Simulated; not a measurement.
Born–Oppenheimer molecular dynamics of AlH6NOSi (10 atoms, charge 0, multiplicity 1). It starts at the highest image of a converged band. Of that band: Neighbouring images differ by up to 2.6 eV, so the band resolves the path poorly. A vibrational analysis at the climbing image gives one clearly imaginary mode, 835i cm⁻¹: a first-order saddle point.

Theory: RKS B3LYP-D4/def2-SVP.

```json
{"ensemble": "NVE (velocity Verlet)", "time step": "0.5 fs", "steps asked": "200", "starting velocities drawn for": "100 K", "seed": "8351"}
```

First frame:

```xyz
10
Properties=species:S:1:pos:R:3
Al -1.111 0.563 0.330
Si 1.249 -0.779 -0.256
N -1.486 0.703 -1.303
H -0.083 -0.100 -1.017
O -1.044 0.577 2.017
H 1.001 -2.011 0.548
H 1.972 -1.150 -1.507
H 2.117 0.147 0.533
H -2.174 1.040 -1.970
H -0.441 1.010 2.626
```

Q: How far do the bonds stretch over the last three quarters of this one trajectory? (Pairs bonded in most of those frames.)

A: 
| bond | mean (Å) | spread (Å) | shortest | longest |
| --- | --- | --- | --- | --- |
| Al1–Si2 | 2.467 | 0.224 | 2.21 | 3.02 |
| Al1–N3 | 1.837 | 0.102 | 1.66 | 1.97 |
| Al1–O5 | 1.763 | 0.099 | 1.58 | 1.92 |
| Si2–H6 | 1.499 | 0.027 | 1.45 | 1.54 |
| Si2–H7 | 1.507 | 0.018 | 1.47 | 1.54 |
| Si2–H8 | 1.499 | 0.015 | 1.47 | 1.53 |
| N3–H4 | 1.092 | 0.161 | 0.83 | 1.32 |
| N3–H9 | 1.025 | 0.026 | 0.98 | 1.08 |
| O5–H10 | 0.964 | 0.005 | 0.95 | 0.97 |

Mean temperature of the second half: 1693 K. The conserved energy stayed within 2.7 meV per atom of its start (net change -1.6 meV per atom), so there is no drift, though single steps change it by up to 30 meV in the whole system, a sign of fast motions only just resolved. The system heated up, since it started high on the potential surface and ran downhill. A run of 0.1 ps of so small a system gives no equilibrium averages. The orbitals stay closed-shell, which can raise the energy where a bond breaks towards radicals; this wasn't checked here.

Time of the run: 6.7 min on 2 threads of Arm Neoverse V1, on a shared host, peak memory 0.18 GiB.
